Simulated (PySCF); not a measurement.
Intended: H3BClN (SMILES NBCl), singlet, geometry from GFN2-xTB, HF/6-31G, IEF-PCM(water) (PySCF).

Input for PySCF:
```python
from pyscf import gto, scf, solvent

mol = gto.M(
    atom='''
B    -0.74207550   -0.14545416    0.16847328
H    -1.48423177   -0.77356190    0.81849369
Cl    0.95718618   -0.37189337    0.34091595
N    -1.19154924    0.78601962   -0.74671519
H    -2.16362114    0.98184994   -0.91150417
H    -0.57308996    1.33903266   -1.31792067
''',
    basis='6-31g',
    verbose=4,
)

mf = scf.RHF(mol)
mf = mf.PCM()
mf.with_solvent.method = 'IEF-PCM'
mf.with_solvent.eps = 1.78
mf.kernel()
```

Output, abridged:

```
PySCF version 2.14.0

[INPUT] verbose = 4
[INPUT] num. atoms = 6
[INPUT] num. electrons = 32
[INPUT] charge = 0
[INPUT] spin (= nelec alpha-beta = 2S) = 0
[INPUT] symmetry False subgroup None
[INPUT] Mole.unit = angstrom
[INPUT] Symbol           X                Y                Z      unit          X                Y                Z       unit  Magmom
[INPUT]  1 B     -0.742075500000  -0.145454160000   0.168473280000 AA   -1.402319458750  -0.274868526079   0.318368358507 Bohr   0.0
[INPUT]  2 H     -1.484231770000  -0.773561900000   0.818493690000 AA   -2.804791550678  -1.461820131398   1.546728908785 Bohr   0.0
[INPUT]  3 Cl     0.957186180000  -0.371893370000   0.340915950000 AA    1.808819730419  -0.702776616842   0.644237776996 Bohr   0.0
[INPUT]  4 N     -1.191549240000   0.786019620000  -0.746715190000 AA   -2.251701727534   1.485361810335  -1.411087202153 Bohr   0.0
[INPUT]  5 H     -2.163621140000   0.981849940000  -0.911504170000 AA   -4.088651391919   1.855427482021  -1.722493242699 Bohr   0.0
[INPUT]  6 H     -0.573089960000   1.339032660000  -1.317920670000 AA   -1.082983069138   2.530404999248  -2.490509120203 Bohr   0.0

nuclear repulsion = 86.797320689391
number of shells = 23
number of NR pGTOs = 102
number of NR cGTOs = 37
basis = 6-31g
ecp = {}

******** <class 'pyscf.solvent._attach_solvent.PCMRHF'> ********
method = PCMRHF
initial guess = minao
damping factor = 0
level_shift factor = 0
DIIS = <class 'pyscf.scf.diis.CDIIS'>
diis_start_cycle = 1
diis_space = 8
diis_damp = 0
SCF conv_tol = 1e-09
SCF conv_tol_grad = None
SCF max_cycles = 50
direct_scf = True
direct_scf_tol = 1e-13
******** <class 'pyscf.solvent.pcm.PCM'> (In testing) ********

WARN: PCM is an experimental feature. It is still in testing.
Features and APIs may be changed in the future.

lebedev_order = 29 (302 grids per sphere)
eps = 1.78
frozen = False
Set gradient conv threshold to 3.16228e-05
Initial guess from minao.
PCM E_diel = -7.33109037264407e-05
Solvent Energy = -7.33109037264407e-05
init E= -540.826383890701
  HOMO = -0.324817453664383  LUMO = 0.0969956658236517  gap/eV = 11.47812
PCM E_diel = -0.00388267187712232
Solvent Energy = -0.00388267187712232
cycle= 1 E= -540.367105491142  delta_E= 0.459  |g|= 0.284  |ddm|= 2.09
  HOMO = -0.421454979309514  LUMO = 0.142664734246664  gap/eV = 15.35048
PCM E_diel = -0.00286799148781262
Solvent Energy = -0.00286799148781262
cycle= 2 E= -540.396636875623  delta_E= -0.0295  |g|= 0.0791  |ddm|= 0.517
  HOMO = -0.431540088563038  LUMO = 0.163585476346129  gap/eV = 16.19419
PCM E_diel = -0.00285529337263272
Solvent Energy = -0.00285529337263272
cycle= 3 E= -540.398799869383  delta_E= -0.00216  |g|= 0.0254  |ddm|= 0.132
  HOMO = -0.425501158362232  LUMO = 0.164176580302412  gap/eV = 16.04595
PCM E_diel = -0.00282036409339165
Solvent Energy = -0.00282036409339165
cycle= 4 E= -540.39903459082  delta_E= -0.000235  |g|= 0.00587  |ddm|= 0.0456
  HOMO = -0.426868793637204  LUMO = 0.163116837251668  gap/eV = 16.05433
PCM E_diel = -0.00281237749676986
Solvent Energy = -0.00281237749676986
cycle= 5 E= -540.399045238785  delta_E= -1.06e-05  |g|= 0.00153  |ddm|= 0.00871
  HOMO = -0.426853979394187  LUMO = 0.16321038218771  gap/eV = 16.05647
PCM E_diel = -0.00281289883885159
Solvent Energy = -0.00281289883885159
cycle= 6 E= -540.399046651845  delta_E= -1.41e-06  |g|= 0.000293  |ddm|= 0.00485
  HOMO = -0.426818650849829  LUMO = 0.163291413719503  gap/eV = 16.05771
PCM E_diel = -0.00281181423579056
Solvent Energy = -0.00281181423579056
cycle= 7 E= -540.399046720413  delta_E= -6.86e-08  |g|= 7.48e-05  |ddm|= 0.000955
  HOMO = -0.426832528469606  LUMO = 0.16328172929348  gap/eV = 16.05783
PCM E_diel = -0.00281156185476582
Solvent Energy = -0.00281156185476582
cycle= 8 E= -540.399046724767  delta_E= -4.35e-09  |g|= 1.29e-05  |ddm|= 0.000224
  HOMO = -0.426831942013164  LUMO = 0.163283757088495  gap/eV = 16.05787
PCM E_diel = -0.00281150277976064
Solvent Energy = -0.00281150277976064
cycle= 9 E= -540.399046724887  delta_E= -1.2e-10  |g|= 2.39e-06  |ddm|= 3.34e-05
  HOMO = -0.426832480869579  LUMO = 0.163283395785295  gap/eV = 16.05787
PCM E_diel = -0.00281149751811924
Solvent Energy = -0.00281149751811924
Extra cycle  E= -540.39904672489  delta_E= -2.96e-12  |g|= 8.86e-07  |ddm|= 4.13e-06
converged SCF energy = -540.39904672489
```

Diagnose this run.

The optical dielectric constant of water was typed for the static one. The run ends without an error, but with the wrong result: -540.39905 Eh against -540.40416 Eh for the correct input (3.21 kcal/mol). Mend: 78.3553.
```diff
 mf.with_solvent.method = 'IEF-PCM'
-mf.with_solvent.eps = 1.78
+mf.with_solvent.eps = 78.3553
 mf.kernel()
```
